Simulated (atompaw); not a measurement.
**Pseudopotential generation for samarium: PAW (atompaw), PBEsol, scalar-relativistic.**

- Element: Sm
- Generator: atompaw 4.2.0.5
- Type: PAW
- Functional: PBEsol
- Relativity: scalar-relativistic
- Frozen core: [Kr] 4d10 5s2
- Valence charge: 14
- Reference configuration: 4f6 5p6 5d0 6s1.5 6p0 (charge +0.5)
- Partial waves: 6s (bound): rc 3.00 bohr; 6s channel at 0.05 Ry: rc 3.00 bohr; 5p (bound): rc 1.90 bohr; 6p (bound, empty): rc 2.40 bohr; 5d (bound, empty): rc 3.00 bohr; 5d channel at 0.1 Ry: rc 3.00 bohr; 4f (bound): rc 0.80 bohr; 4f channel at 0.05 Ry: rc 0.80 bohr
- Local potential: bessel scheme, radius 2.40 bohr
- Core correction: smooth core density matched at 2.75 bohr
- Augmentation charge: sinc compensation charge, radius 2.95 bohr; PAW radius 3.00 bohr; waves and projectors: modrrkj vanderbiltortho

Task: Does this generation succeed?

Result: No. atompaw 4.2.0.5 stopped with "atompaw: The overlap operator has at least one negative eigenvalue!": the overlap operator built from these waves and projectors is not positive definite.

Time and hardware: the atompaw run behind this lasted 8.7 s of wall time on one thread (processor not recorded).
